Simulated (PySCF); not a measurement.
# How the electrostatic solvation energy scales with the dielectric constant

System: H3AlFNO (SMILES [NH2][Al]([OH])[F]), singlet, geometry from GFN2-xTB (such geometries of metal compounds can be far from the true shape). Level: PySCF with PBE0/6-31G*. Sums are taken with unrounded values, so a last digit can differ.

IEF-PCM at a fixed geometry gives E(solvent) - E(gas) = -7.26 kcal/mol in 2-propanol (ε = 19.264). Other solvents: tetrahydrofuran (ε = 7.4257), n-hexane (ε = 1.8819).

Q: Estimate the other solvents by scaling with f(ε) = (ε - 1)/(2ε + 1) (Onsager, for a dipole).

A: f = 0.4621 for 2-propanol; each estimate is -7.26 × f(ε)/0.4621.
| solvent | f(ε) | estimate (kcal/mol) | IEF-PCM run (kcal/mol) |
|---|---|---|---|
| tetrahydrofuran | 0.4054 | -6.37 | -6.35 |
| n-hexane | 0.1851 | -2.91 | -2.87 |
The scaling leaves out higher multipoles, the cavity's shape and the solute's polarisation. Cavity and dispersion terms are in neither column.
